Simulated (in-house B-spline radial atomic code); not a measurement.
## Two electrons outside the [Rn] 5f14 core: Ds IX (Ds8+)

Computed with an all-electron radial atomic-structure program (B-spline basis): configuration interaction (CI) of the two valence electrons in the field of the frozen Dirac-Fock core, alone and with many-body perturbation theory for the core (screened one- and two-electron correlation potentials), Breit and QED terms; no-pair Dirac Hamiltonian, finite nucleus. Labels give the configuration (outer n counted up each series) and the leading LS term, or the jj pair where no LS term holds 70 %.

Command:
```bash
python run_mb.py task.json out
```
Settings (nuclear radius in fm, box in bohr, cutoff in hartree):
```
basis_form          3
Z                   110
core_configuration  [Rn] 5f14
rms_radius          6.05221
mass_number         282
speed_of_light      137.036
box_radius          9.0
lmax                6
intervals           60
virtual_cutoff      24200.0
```

Cost of the run: 110 s on 1 thread of AMD EPYC 7R43 64-Core Processor, on a shared host.

Excitation energies (eV):

```json
{"level": "6d2 3F2", "purity of the LS term": "0.779", "CI alone": "0", "CI + MBPT + Breit + QED": "0", "Landé g of the LS mixture": "0.75"}
{"level": "6d2 3P0", "purity of the LS term": "0.785", "CI alone": "2.3082", "CI + MBPT + Breit + QED": "2.3223", "Landé g of the LS mixture": "-"}
{"level": "6d2 3F3", "purity of the LS term": "0.997", "CI alone": "3.3088", "CI + MBPT + Breit + QED": "3.6074", "Landé g of the LS mixture": "1.08"}
{"level": "6d2 (3/2,5/2)2", "purity of the LS term": "0.462 (3P)", "CI alone": "4.4016", "CI + MBPT + Breit + QED": "4.6981", "Landé g of the LS mixture": "1.17"}
{"level": "6d2 (3/2,5/2)4", "purity of the LS term": "0.553 (1G)", "CI alone": "4.719", "CI + MBPT + Breit + QED": "5.0329", "Landé g of the LS mixture": "1.11"}
{"level": "6d2 3P1", "purity of the LS term": "0.997", "CI alone": "4.8823", "CI + MBPT + Breit + QED": "5.1263", "Landé g of the LS mixture": "1.50"}
{"level": "6d2 (5/2,5/2)4", "purity of the LS term": "0.556 (3F)", "CI alone": "7.6526", "CI + MBPT + Breit + QED": "8.2118", "Landé g of the LS mixture": "1.14"}
{"level": "6d2 (5/2,5/2)2", "purity of the LS term": "0.512 (3P)", "CI alone": "8.1682", "CI + MBPT + Breit + QED": "8.7957", "Landé g of the LS mixture": "1.24"}
{"level": "6d2 1S0", "purity of the LS term": "0.784", "CI alone": "10.794", "CI + MBPT + Breit + QED": "11.607", "Landé g of the LS mixture": "-"}
{"level": "6d7s 3D1", "purity of the LS term": "1.0", "CI alone": "?", "CI + MBPT + Breit + QED": "?", "Landé g of the LS mixture": "?"}
{"level": "6d7s 3D2", "purity of the LS term": "0.767", "CI alone": "?", "CI + MBPT + Breit + QED": "?", "Landé g of the LS mixture": "?"}
{"level": "6d7s 3D3", "purity of the LS term": "1.0", "CI alone": "16.995", "CI + MBPT + Breit + QED": "17.997", "Landé g of the LS mixture": "1.33"}
{"level": "6d7s 1D2", "purity of the LS term": "0.767", "CI alone": "18.19", "CI + MBPT + Breit + QED": "19.198", "Landé g of the LS mixture": "1.04"}
{"level": "6d7p 3F°2", "purity of the LS term": "0.729", "CI alone": "25.082", "CI + MBPT + Breit + QED": "26.142", "Landé g of the LS mixture": "0.77"}
{"level": "6d7p (3/2,1/2)°1", "purity of the LS term": "0.559 (3D)", "CI alone": "26.125", "CI + MBPT + Breit + QED": "27", "Landé g of the LS mixture": "0.80"}
{"level": "7s2 1S0", "purity of the LS term": "0.998", "CI alone": "28.099", "CI + MBPT + Breit + QED": "29.424", "Landé g of the LS mixture": "-"}
{"level": "6d7p (5/2,1/2)°2", "purity of the LS term": "0.42 (3P)", "CI alone": "29.51", "CI + MBPT + Breit + QED": "30.656", "Landé g of the LS mixture": "1.27"}
{"level": "6d7p (5/2,1/2)°3", "purity of the LS term": "0.489 (3F)", "CI alone": "29.645", "CI + MBPT + Breit + QED": "30.884", "Landé g of the LS mixture": "1.12"}
{"level": "6d7p (3/2,3/2)°2", "purity of the LS term": "0.485 (3D)", "CI alone": "35.363", "CI + MBPT + Breit + QED": "36.786", "Landé g of the LS mixture": "1.04"}
{"level": "6d7p (3/2,3/2)°1", "purity of the LS term": "0.519 (3P)", "CI alone": "35.808", "CI + MBPT + Breit + QED": "37.329", "Landé g of the LS mixture": "1.07"}
```

**Question.** Where does 6d7s 3D1 lie?

**Answer.** 13.321 eV in CI alone and 13.997 eV with all corrections; g = 0.50.

**Question.** Where does 6d7s 3D2 lie?

**Answer.** 13.79 eV in CI alone and 14.509 eV with all corrections; g = 1.13.

**Question.** What is the first ionisation energy?

**Answer.** 114.24 eV to the 6d3/2 state of the next ion (111.89 eV from CI alone). NIST lists 112.9 ± 2.2 eV (tabulated theory).

Some electric-dipole lines (reduced elements in atomic units, length form; vacuum wavelengths from the computed energies):

```csv
upper,lower,D bare (size),D with core polarisation (size),λ (nm),A (s⁻¹)
6d7p 3F°2,6d2 3F2,1.54,1.28,47.427,6.2e+09
6d7p 3F°2,6d2 3F3,0.0054,0.00265,55.019,1.7e+04
"6d7p (3/2,1/2)°1",6d2 3F2,1.41,1.19,45.92,9.9e+09
"6d7p (3/2,1/2)°1",6d2 3P0,0.791,0.67,50.241,2.4e+09
"6d7p (5/2,1/2)°2",6d2 3F2,0.139,0.117,40.444,8.4e+07
"6d7p (5/2,1/2)°2",6d2 3F3,1.19,1,45.838,4.2e+09
"6d7p (5/2,1/2)°3",6d2 3F2,0.265,0.212,40.145,2e+08
"6d7p (5/2,1/2)°3",6d2 3F3,1.35,1.13,45.454,3.9e+09
"6d7p (3/2,3/2)°2",6d2 3F2,0.312,0.283,33.704,8.5e+08
"6d7p (3/2,3/2)°2",6d2 3F3,1.36,1.23,37.369,1.2e+10
```

Weak lines are less accurate than strong ones.
